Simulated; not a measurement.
C₂H₉AlS⁻, that is Al(SMe2)H3 with one electron more. Charge -1, multiplicity 2. Geometry r2SCAN-D4/def2-SVP, that of the neutral singlet; atoms count from 1.

```xyz
13

Al   -0.6547    1.3974    1.3343
S     0.3416    0.5266   -0.7499
C    -0.9413   -0.6528   -1.2530
C     1.5858   -0.6022   -0.0659
H    -1.2629   -1.2525   -0.3886
H    -0.5583   -1.2934   -2.0603
H    -1.7881   -0.0593   -1.6238
H     1.1455   -1.2044    0.7428
H     1.9837   -1.2424   -0.8661
H     2.3917    0.0244    0.3399
H    -1.9059    2.1779    0.7096
H     0.6005    2.2245    1.8868
H    -0.9377   -0.0437    1.9943
```

The highest occupied level of the charge -1 doublet lies above zero (up to 1.70 eV). By energy differences it is unbound by 0.60 eV (vertical, to the charge 0 singlet, at PBE0-D4/def2-TZVPD) and held by the finite basis.

Q: Estimate the Mulliken populations from the PBE0/def2-TZVPD orbitals of the program.

A: 
```tsv
atom	charge (e)	spin (α − β)
Al1	-0.33	0.52
S2	0.20	-0.26
C3	-1.18	0.69
C4	-1.18	0.69
H5	0.31	-0.10
H6	0.37	-0.11
H7	0.32	-0.11
H8	0.31	-0.10
H9	0.37	-0.11
H10	0.32	-0.11
H11	-0.16	0.00
H12	-0.16	0.00
H13	-0.19	0.01
```
Mulliken values and Mayer orders depend strongly on the basis. With diffuse functions, as here, like atoms can get unlike values, and bond orders can come out too low or too high.

Q: Where does the spin sit?

A: Summed by element: Al 0.52, S -0.26, C 1.39, H -0.64, of 1 unpaired in all. Largest on single atoms: C3 0.69, C4 0.69, Al1 0.52.

Q: And the Mayer bond orders between bonded heavy atoms (over 0.3)?

A: Al1–S2 0.32 (2.47 Å); S2–C3 0.58 (1.81 Å); S2–C4 0.58 (1.81 Å). Values over 0.3 also appear between atoms too far apart for a bond (Al1–C3 0.72 at 3.31 Å; Al1–C4 0.72 at 3.31 Å; C3–C4 0.95 at 2.79 Å); they arise where an orbital or an unpaired electron spreads over both atoms.
